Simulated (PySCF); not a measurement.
## Vertical excitation energies

Species: C4H8GaNO2.
Cartesian coordinates in Å at the PBE0-D3(BJ)/def2-SVP level; atoms count from 1:
```xyz
16
C4H8GaNO2 angstrom
C     -2.561    1.222    0.038
O     -1.406    0.389    0.020
C     -1.616   -0.915    0.087
O     -2.683   -1.452    0.153
C     -0.308   -1.699    0.046
C      0.893   -0.906    0.216
N      1.854   -0.288    0.358
Ga     3.605    0.911    0.620
H     -3.148    1.042    0.949
H     -2.190    2.252    0.014
H     -3.192    1.019   -0.839
H     -0.352   -2.476    0.824
H     -0.259   -2.225   -0.922
H      3.944    0.475    2.100
H      4.462    0.299   -0.557
H      2.922    2.318    0.394
```

The calculation used TDDFT CAM-B3LYP/def2-SVPD, vertical, gas phase, core orbitals frozen in the response (PySCF 2.14.0, density-fitted response routines). The CAM-B3LYP/def2-SVPD calculation is non-relativistic and has no spin–orbit coupling, an omission that weighs most on gallium.

Question: List the vertical singlet excitations with oscillator strengths and describe the spectrum.

Answer: 

| state | E (eV) | ν̃ (cm⁻¹) | f | main configurations (H = HOMO, L = LUMO) |
| --- | --- | --- | --- | --- |
| S1 | 6.03 | 48670 | 0.0007 | H-2→L (62%), H-2→L+1 (15%), H-2→L+3 (13%) |
| S2 | 6.27 | 50560 | 0.0011 | H→L+1 (24%), H-1→L+1 (20%), H-1→L (14%) |
| S3 | 6.35 | 51210 | 0.018 | H→L+1 (28%), H→L+2 (21%), H-1→L+3 (20%) |
| S4 | 6.40 | 51590 | 0.0027 | H→L+3 (31%), H-1→L+3 (19%), H→L (16%) |
| S5 | 6.64 | 53590 | 0.230 | H→L+3 (21%), H-1→L+1 (21%), H→L (21%) |
| S6 | 6.80 | 54830 | 0.032 | H-1→L+6 (39%), H-1→L+2 (28%), H-1→L+1 (12%) |
| S7 | 6.81 | 54970 | 0.040 | H→L+6 (38%), H→L+2 (25%), H→L+3 (16%) |
| S8 | 7.18 | 57880 | 0.063 | H→L+5 (45%), H→L+6 (20%), H→L+2 (9%) |
| S9 | 7.19 | 57950 | 0.049 | H-1→L+5 (47%), H-1→L+6 (20%), H-1→L+2 (9%) |
| S10 | 7.30 | 58860 | 0.011 | H-1→L (40%), H-1→L+1 (18%), H-1→L+3 (15%) |

Triplets (Tamm–Dancoff): T1 5.54 eV, H-2→L (60%), H-2→L+1 (14%), H-2→L+3 (14%); T2 5.84 eV, H-1→L+1 (17%), H-1→L+2 (14%), H→L+3 (13%); T3 6.08 eV, H-1→L+1 (22%), H→L+3 (21%), H-1→L+2 (16%); T4 6.10 eV, H-3→L (50%), H-3→L+1 (13%), H-3→L+3 (11%).

The lowest singlet lies at 6.03 eV (205 nm, ultraviolet) and is very weak; its leading configuration is HOMO-2→LUMO (62%). The strongest level in the table is S5 at 6.64 eV (187 nm, f = 0.230). S8/S9 lie within about 0.01 eV of each other. Löwdin shares by element: HOMO (one of a set within 0.03 eV) hydrogen 55% or more, gallium 40%; LUMO carbon 38% or more, oxygen 16% or more, hydrogen 12% or more (atoms not listed hold the other 32%). Weighted by f, the mean energy of these states is 6.81 eV. The listed states span 1.26 eV, and the widest gap between neighbours is 0.36 eV (S7 to S8). The oscillator strengths of these states sum to 0.448; summed over the whole spectrum of an exact calculation they would give the number of electrons, 86 (Thomas–Reiche–Kuhn). Singlets were solved by full linear response, triplets in the Tamm–Dancoff approximation.

On one thread, Arm Neoverse N1 (aarch64), on a shared host, this took 6.3 min wall and 1.4 GiB of memory at its peak.

One conformer stands for the species.
